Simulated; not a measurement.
A geometry optimisation was started from the structure below. [disiloxane]+ (intended: bonds 6 H–Si, 2 O–Si), all coordinates scaled by 1.25.

```xyz
9

Si     1.9589    -0.3958     0.0929
O     -0.0096    -0.1286    -0.3024
Si    -1.9596     0.3862    -0.1149
H      2.6281    -1.1930    -1.4069
H      2.6915     1.2499     0.3939
H      2.0875    -1.4650     1.5676
H     -2.6370    -0.5222     1.3171
H     -2.7269    -0.1243    -1.6908
H     -2.0330     2.1928     0.1434
```
Charge +1, spin multiplicity 2.

**Question.** Describe the outcome of relaxing it with PBE0/def2-TZVP, unrestricted.

**Answer.** After 39 energy evaluations the energy has fallen by 133.5 kcal/mol and the intended bonds are there. Against the start: Newly counted as bonds: Si1–H4 (1.83 → 1.47 Å), Si1–H5 (1.83 → 1.52 Å), Si1–H6 (1.83 → 1.49 Å), Si3–H7 (1.83 → 1.49 Å), Si3–H8 (1.83 → 1.47 Å), Si3–H9 (1.83 → 1.52 Å). The end point (Cs): first-order saddle, 67i cm⁻¹. The lowest imaginary mode moves mainly H5, H9, H6, H7, H8. The symmetry of the start probably held the run here.
Followed downhill from there, the structure relaxes by a further 0.45 kcal/mol and now the bonds are those of the previous point (now against before: another conformation or arrangement). The end point (C2): minimum.

Final geometry:
```xyz
9

Si     1.6322    -0.2293     0.0525
O      0.0069     0.0883     0.2124
Si    -1.6275     0.2210    -0.0678
H      1.9947    -0.3927    -1.3680
H      2.3818     0.7486     0.8677
H      1.5891    -1.5749     0.7691
H     -2.3332     0.1228     1.2265
H     -2.0422    -0.6673    -1.1701
H     -1.5801     1.6766    -0.5210
```

Another start of this set ends 4.78 kcal/mol lower at this level (bonds 2 H–O, 4 H–Si, 1 O–Si, 1 Si–Si; C1). At the end point <S²> = 0.76. Bonds are judged by distance (1.2 times the sum of covalent radii, 1.32 for bridging hydrogen, 1.5 where pieces are held stiffly; atoms across a flat four-ring of two O, N, S or halogen bridges, and doubly bridged s-block atoms, are not joined).
